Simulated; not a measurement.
## Nudged elastic band run: AsH₉Si₂

Input file:

```yaml
crystal:
  periodic: [false, false, false]
  atoms:
    - { symbol: Si, position_ang: [-1.158742, -0.239114, 1.317143] }
    - { symbol: H, position_ang: [0.193451, -0.845701, 1.585301] }
    - { symbol: H, position_ang: [-1.958453, -1.18614, 0.464438] }
    - { symbol: H, position_ang: [-1.866518, -0.063528, 2.635584] }
    - { symbol: Si, position_ang: [-0.935225, 1.852782, 0.259432] }
    - { symbol: H, position_ang: [2.217997, -2.436906, -0.595589] }
    - { symbol: As, position_ang: [1.455066, -1.513403, -1.563193] }
    - { symbol: H, position_ang: [-0.124999, 2.783176, 1.123432] }
    - { symbol: H, position_ang: [-2.291185, 2.468889, 0.036925] }
    - { symbol: H, position_ang: [-0.24628, 1.71121, -1.071193] }
    - { symbol: H, position_ang: [2.525434, -0.415816, -1.416053] }
    - { symbol: H, position_ang: [2.189653, -2.115549, -2.776327] }
basis:
  gaussian: { orbitals: def2-SVP }
hamiltonian:
  xc: pbe
neb:
  order_check: false
  images: 7
  f_tol: 0.05
  max_iterations: 60
  final_atoms:
    - { symbol: Si, position_ang: [-1.06242445, -0.74164263, -0.12171528] }
    - { symbol: H, position_ang: [1.96099994, -0.09416631, 2.09891875] }
    - { symbol: H, position_ang: [-2.4259119, -1.01841303, -0.70321908] }
    - { symbol: H, position_ang: [-1.02239242, -1.34747525, 1.25809369] }
    - { symbol: Si, position_ang: [-0.68303205, 1.57811327, -0.01453233] }
    - { symbol: H, position_ang: [2.2747833, -0.74679195, 2.3566397] }
    - { symbol: As, position_ang: [0.54470608, -1.90578367, -1.47310586] }
    - { symbol: H, position_ang: [0.68392558, 1.84183842, 0.56114083] }
    - { symbol: H, position_ang: [-1.70627637, 2.28139022, 0.83951533] }
    - { symbol: H, position_ang: [-0.73350173, 2.15972988, -1.40285764] }
    - { symbol: H, position_ang: [1.7186828, -1.15962804, -0.80908326] }
    - { symbol: H, position_ang: [0.45064023, -0.84727092, -2.58989486] }
  initial_path:
    images:
      - { positions_ang: [[-1.158742, -0.239114, 1.317143], [0.193451, -0.845701, 1.585301], [-1.958453, -1.18614, 0.464438], [-1.866518, -0.063528, 2.635584], [-0.935225, 1.852782, 0.259432], [2.217997, -2.436906, -0.595589], [1.455066, -1.513403, -1.563193], [-0.124999, 2.783176, 1.123432], [-2.291185, 2.468889, 0.036925], [-0.24628, 1.71121, -1.071193], [2.525434, -0.415816, -1.416053], [2.189653, -2.115549, -2.776327]] }
      - { positions_ang: [[-1.06300777, -0.32186537, 1.08275436], [0.38621046, -0.74745257, 1.46028039], [-1.95408804, -1.14391276, 0.24389496], [-1.66924931, -0.3412151, 2.4009597], [-0.88921541, 1.82821234, 0.24578883], [2.11923435, -2.04673278, -0.22120304], [1.4168811, -1.59032066, -1.36398833], [-0.03493658, 2.68454889, 1.11371536], [-2.23000026, 2.44323497, 0.15319994], [-0.2850121, 1.81588837, -1.09533202], [2.32584991, -0.43340095, -1.3860612], [1.87753265, -2.14708437, -2.63410895]] }
      - { positions_ang: [[-0.96727353, -0.40461674, 0.84836573], [0.57896992, -0.64920413, 1.33525978], [-1.94972309, -1.10168553, 0.02335192], [-1.47198062, -0.61890221, 2.16633539], [-0.84320582, 1.80364269, 0.23214565], [2.02047171, -1.65655956, 0.15318293], [1.37869619, -1.66723833, -1.16478366], [0.05512583, 2.58592178, 1.10399872], [-2.16881552, 2.41758093, 0.26947489], [-0.3237442, 1.92056674, -1.11947104], [2.12626583, -0.4509859, -1.3560694], [1.56541229, -2.17861974, -2.4918909]] }
      - { positions_ang: [[-0.8715393, -0.48736811, 0.61397709], [0.77172939, -0.5509557, 1.21023917], [-1.94535813, -1.05945829, -0.19719112], [-1.27471193, -0.89658931, 1.93171109], [-0.79719622, 1.77907303, 0.21850248], [1.92170906, -1.26638635, 0.52756889], [1.34051129, -1.74415599, -0.96557899], [0.14518825, 2.48729467, 1.09428207], [-2.10763078, 2.3919269, 0.38574983], [-0.36247629, 2.02524511, -1.14361006], [1.92668174, -0.46857085, -1.3260776], [1.25329194, -2.21015511, -2.34967285]] }
      - { positions_ang: [[-0.77580506, -0.57011948, 0.37958845], [0.96448885, -0.45270727, 1.08521857], [-1.94099318, -1.01723105, -0.41773416], [-1.07744324, -1.17427642, 1.69708678], [-0.75118663, 1.75450338, 0.2048593], [1.82294641, -0.87621313, 0.90195486], [1.30232638, -1.82107365, -0.76637433], [0.23525066, 2.38866756, 1.08456543], [-2.04644604, 2.36627286, 0.50202478], [-0.40120839, 2.12992347, -1.16774907], [1.72709766, -0.48615579, -1.2960858], [0.94117159, -2.24169048, -2.20745481]] }
      - { positions_ang: [[-0.84745991, -0.61300027, 0.25426252], [1.21361662, -0.36307203, 1.33864361], [-2.06222286, -1.01752655, -0.48910539], [-1.06368053, -1.21757612, 1.58733851], [-0.73414799, 1.71040585, 0.1500114], [1.93590563, -0.84385783, 1.26562607], [1.11292131, -1.84225116, -0.94305721], [0.34741939, 2.25196028, 0.95370928], [-1.96140363, 2.3450522, 0.58639742], [-0.48428173, 2.13737507, -1.22652622], [1.72499394, -0.65452385, -1.17433517], [0.81853875, -1.89308559, -2.30306482]] }
      - { positions_ang: [[-0.91911476, -0.65588106, 0.12893659], [1.46274439, -0.27343679, 1.59206866], [-2.18345254, -1.01782204, -0.56047662], [-1.04991783, -1.26087583, 1.47759024], [-0.71710934, 1.66630832, 0.09516349], [2.04886486, -0.81150254, 1.62929728], [0.92351623, -1.86342866, -1.11974009], [0.45958812, 2.11525299, 0.82285313], [-1.87636121, 2.32383154, 0.67077006], [-0.56735506, 2.14482668, -1.28530336], [1.72289023, -0.82289191, -1.05258453], [0.69590591, -1.5444807, -2.39867483]] }
      - { positions_ang: [[-0.99076961, -0.69876184, 0.00361066], [1.71187217, -0.18380155, 1.84549371], [-2.30468222, -1.01811753, -0.63184785], [-1.03615512, -1.30417554, 1.36784197], [-0.7000707, 1.6222108, 0.04031558], [2.16182408, -0.77914724, 1.99296849], [0.73411115, -1.88460616, -1.29642297], [0.57175685, 1.97854571, 0.69199698], [-1.79131879, 2.30261088, 0.75514269], [-0.6504284, 2.15227828, -1.3440805], [1.72078652, -0.99125998, -0.9308339], [0.57327307, -1.19587581, -2.49428485]] }
      - { positions_ang: [[-1.06242445, -0.74164263, -0.12171528], [1.96099994, -0.09416631, 2.09891875], [-2.4259119, -1.01841303, -0.70321908], [-1.02239242, -1.34747525, 1.25809369], [-0.68303205, 1.57811327, -0.01453233], [2.2747833, -0.74679195, 2.3566397], [0.54470608, -1.90578367, -1.47310586], [0.68392558, 1.84183842, 0.56114083], [-1.70627637, 2.28139022, 0.83951533], [-0.73350173, 2.15972988, -1.40285764], [1.7186828, -1.15962804, -0.80908326], [0.45064023, -0.84727092, -2.58989486]] }
```

Command:

```bash
$ dft run input.yaml --threads 2 --pin off --max-ram 3072MiB --backend cpu --events-out ev --progress --plain --runs-dir out
```

Output, in part (warnings, iteration lines, the closing report on the highest movable image, with atoms numbered from 0):

```
NEB end point (image 0): max|allowed force component| = 3.818e-3 eV/Å (the criterion of neb.relax_end_points is 1.000e-2)
NEB end point (image 8): max|allowed force component| = 2.795e-2 eV/Å (the criterion of neb.relax_end_points is 1.000e-2)
NEB iter   1: max|band force component| = 5.872e0 eV/Å  barrier→ = 3.4942 eV  barrier← = 3.5700 eV  Δτ_max = 0.2000 Å  (220 SCF iters)
NEB iter   2: max|band force component| = 1.822e0 eV/Å  barrier→ = 2.4811 eV  barrier← = 2.5569 eV  Δτ_max = 0.2000 Å  (190 SCF iters)
NEB iter   3: max|band force component| = 6.952e-1 eV/Å  barrier→ = 1.9574 eV  barrier← = 2.0332 eV  Δτ_max = 0.2000 Å  (191 SCF iters)
NEB iter   4: max|band force component| = 5.040e-1 eV/Å  barrier→ = 1.7336 eV  barrier← = 1.8094 eV  Δτ_max = 0.1490 Å  (185 SCF iters)
NEB iter   5: max|band force component| = 8.116e-1 eV/Å  barrier→ = 1.6504 eV  barrier← = 1.7262 eV  CI = image 3  Δτ_max = 0.1994 Å  (186 SCF iters)
NEB iter   6: max|band force component| = 8.630e-1 eV/Å  barrier→ = 2.0211 eV  barrier← = 2.0969 eV  CI = image 3  Δτ_max = 0.1965 Å  (185 SCF iters)
NEB iter   7: max|band force component| = 7.157e-1 eV/Å  barrier→ = 2.2499 eV  barrier← = 2.3257 eV  CI = image 3  Δτ_max = 0.1981 Å  (194 SCF iters)
NEB iter   8: max|band force component| = 4.776e-1 eV/Å  barrier→ = 2.2127 eV  barrier← = 2.2885 eV  CI = image 3  Δτ_max = 0.1990 Å  (188 SCF iters)
NEB iter   9: max|band force component| = 3.231e-1 eV/Å  barrier→ = 2.1835 eV  barrier← = 2.2593 eV  CI = image 3  Δτ_max = 0.1035 Å  (185 SCF iters)
NEB iter  10: max|band force component| = 2.035e-1 eV/Å  barrier→ = 2.1711 eV  barrier← = 2.2469 eV  CI = image 3  Δτ_max = 0.1167 Å  (189 SCF iters)
NEB iter  11: max|band force component| = 1.761e-1 eV/Å  barrier→ = 2.1614 eV  barrier← = 2.2372 eV  CI = image 3  Δτ_max = 0.1993 Å  (188 SCF iters)
NEB iter  12: max|band force component| = 1.222e-1 eV/Å  barrier→ = 2.1556 eV  barrier← = 2.2314 eV  CI = image 3  Δτ_max = 0.2000 Å  (186 SCF iters)
NEB iter  13: max|band force component| = 2.951e-1 eV/Å  barrier→ = 2.1502 eV  barrier← = 2.2261 eV  CI = image 3  Δτ_max = 0.0837 Å  (188 SCF iters)
NEB iter  14: max|band force component| = 1.082e-1 eV/Å  barrier→ = 2.1444 eV  barrier← = 2.2202 eV  CI = image 3  Δτ_max = 0.0667 Å  (189 SCF iters)
NEB iter  15: max|band force component| = 8.334e-2 eV/Å  barrier→ = 2.1402 eV  barrier← = 2.2160 eV  CI = image 3  Δτ_max = 0.0999 Å  (191 SCF iters)
NEB iter  16: max|band force component| = 8.125e-2 eV/Å  barrier→ = 2.1359 eV  barrier← = 2.2117 eV  CI = image 3  Δτ_max = 0.0500 Å  (189 SCF iters)
NEB iter  17: max|band force component| = 7.676e-2 eV/Å  barrier→ = 2.1329 eV  barrier← = 2.2087 eV  CI = image 3  Δτ_max = 0.0499 Å  (188 SCF iters)
NEB iter  18: max|band force component| = 6.121e-2 eV/Å  barrier→ = 2.1299 eV  barrier← = 2.2057 eV  CI = image 3  Δτ_max = 0.0499 Å  (189 SCF iters)
NEB iter  19: max|band force component| = 5.632e-2 eV/Å  barrier→ = 2.1273 eV  barrier← = 2.2031 eV  CI = image 3  Δτ_max = 0.0502 Å  (188 SCF iters)
NEB iter  20: max|band force component| = 9.281e-2 eV/Å  barrier→ = 2.1249 eV  barrier← = 2.2007 eV  CI = image 3  Δτ_max = 0.0251 Å  (191 SCF iters)
NEB iter  21: max|band force component| = 4.310e-2 eV/Å  barrier→ = 2.1239 eV  barrier← = 2.1997 eV  CI = image 3  Δτ_max = 0.0499 Å  (193 SCF iters)
NEB iter  22: max|band force component| = 5.633e-2 eV/Å  barrier→ = 2.1222 eV  barrier← = 2.1981 eV  CI = image 3  Δτ_max = 0.0999 Å  (29 SCF iters)
NEB iter  23: max|band force component| = 4.177e-2 eV/Å  barrier→ = 2.1209 eV  barrier← = 2.1967 eV  CI = image 3  Δτ_max = 0.0365 Å  (189 SCF iters)
NEB iter  24: max|band force component| = 4.750e-2 eV/Å  barrier→ = 2.1202 eV  barrier← = 2.1960 eV  CI = image 3  Δτ_max = 0.0227 Å  (29 SCF iters)
NEB iter  25: max|band force component| = 6.401e-2 eV/Å  barrier→ = 2.1199 eV  barrier← = 2.1957 eV  CI = image 3  Δτ_max = 0.0994 Å  (29 SCF iters)
NEB iter  26: max|band force component| = 7.211e-2 eV/Å  barrier→ = 2.1198 eV  barrier← = 2.1956 eV  CI = image 3  Δτ_max = 0.0465 Å  (182 SCF iters)
NEB iter  27: max|band force component| = 5.211e-2 eV/Å  barrier→ = 2.1197 eV  barrier← = 2.1955 eV  CI = image 3  Δτ_max = 0.0500 Å  (183 SCF iters)
NEB iter  28: max|band force component| = 5.358e-2 eV/Å  barrier→ = 2.1197 eV  barrier← = 2.1955 eV  CI = image 3  Δτ_max = 0.0250 Å  (185 SCF iters)
NEB iter  29: max|band force component| = 3.413e-2 eV/Å  barrier→ = 2.1197 eV  barrier← = 2.1955 eV  CI = image 3  Δτ_max = 0.0000 Å  (361 SCF iters)
Total energy: -76709.66044228 eV, -2819.0280255784 hartree
Atom 0 at    -0.690149    -0.374925     0.342141 Å, force    -0.002744    -0.000696     0.001282 eV/Å
Atom 1 at     1.088451    -0.216544     0.568529 Å, force     0.001424    -0.000995    -0.001539 eV/Å
Atom 2 at    -1.727418    -0.812690    -0.666212 Å, force     0.002524     0.000126     0.000771 eV/Å
Atom 3 at    -1.017449    -1.028402     1.658841 Å, force     0.000580     0.001353    -0.002349 eV/Å
Atom 4 at    -0.903671     1.977259     0.465926 Å, force     0.001107     0.000303    -0.000586 eV/Å
Atom 5 at     1.879864    -0.879507     0.402557 Å, force     0.000674     0.005174     0.004366 eV/Å
Atom 6 at     1.193192    -2.076863    -0.705973 Å, force    -0.003670    -0.004670    -0.006130 eV/Å
Atom 7 at    -0.096656     2.510700     1.620838 Å, force    -0.000296    -0.000278    -0.000291 eV/Å
Atom 8 at    -2.339293     2.411160     0.627671 Å, force     0.000849    -0.000465     0.000255 eV/Å
Atom 9 at    -0.369115     2.590146    -0.803651 Å, force    -0.000672    -0.000549     0.001744 eV/Å
Atom 10 at     1.410695    -0.936572    -1.713818 Å, force    -0.000863    -0.000774    -0.000308 eV/Å
Atom 11 at     1.571747    -3.163864    -1.796950 Å, force     0.001087     0.001472     0.002784 eV/Å
Dipole moment:     0.089051    -0.073434    -0.047574 e Å
```

The run converged. The band force fell under the threshold earlier too, but the program's further tests of the path sent the band on. Neighbouring images differ by up to 2.0 eV, so the band resolves the path poorly. A vibrational analysis at the climbing image gives one clearly imaginary mode, 1153i cm⁻¹: a first-order saddle point. The orbitals stay closed-shell, which can raise the energy where a bond breaks towards radicals; this wasn't checked here.

Final band (atoms are numbered from 1 in the order of the input):

```json
{"image": "0", "path coordinate (Å)": "0.00", "energy (kcal/mol)": "0.0", "Si1–H2 (Å)": "1.51", "H6–As7 (Å)": "1.54", "Si1–As7 (Å)": "4.09"}
{"image": "1", "path coordinate (Å)": "2.02", "energy (kcal/mol)": "0.3", "Si1–H2 (Å)": "1.51", "H6–As7 (Å)": "1.54", "Si1–As7 (Å)": "4.31"}
{"image": "2", "path coordinate (Å)": "4.03", "energy (kcal/mol)": "1.7", "Si1–H2 (Å)": "1.50", "H6–As7 (Å)": "1.54", "Si1–As7 (Å)": "3.68"}
{"image": "3", "path coordinate (Å)": "6.05", "energy (kcal/mol)": "48.9", "Si1–H2 (Å)": "1.80", "H6–As7 (Å)": "1.77", "Si1–As7 (Å)": "2.75"}
{"image": "4", "path coordinate (Å)": "7.29", "energy (kcal/mol)": "16.3", "Si1–H2 (Å)": "2.44", "H6–As7 (Å)": "2.22", "Si1–As7 (Å)": "2.52"}
{"image": "5", "path coordinate (Å)": "8.53", "energy (kcal/mol)": "0.7", "Si1–H2 (Å)": "3.29", "H6–As7 (Å)": "2.74", "Si1–As7 (Å)": "2.42"}
{"image": "6", "path coordinate (Å)": "9.78", "energy (kcal/mol)": "-0.6", "Si1–H2 (Å)": "3.85", "H6–As7 (Å)": "3.21", "Si1–As7 (Å)": "2.41"}
{"image": "7", "path coordinate (Å)": "11.02", "energy (kcal/mol)": "-1.2", "Si1–H2 (Å)": "3.76", "H6–As7 (Å)": "3.63", "Si1–As7 (Å)": "2.41"}
{"image": "8", "path coordinate (Å)": "12.27", "energy (kcal/mol)": "-1.7", "Si1–H2 (Å)": "3.81", "H6–As7 (Å)": "4.36", "Si1–As7 (Å)": "2.40"}
```

Time of the run: 3.5 min on 2 threads of Intel(R) Xeon(R) 6975P-C (Granite Rapids), with other jobs on the host, peak memory 0.17 GiB.
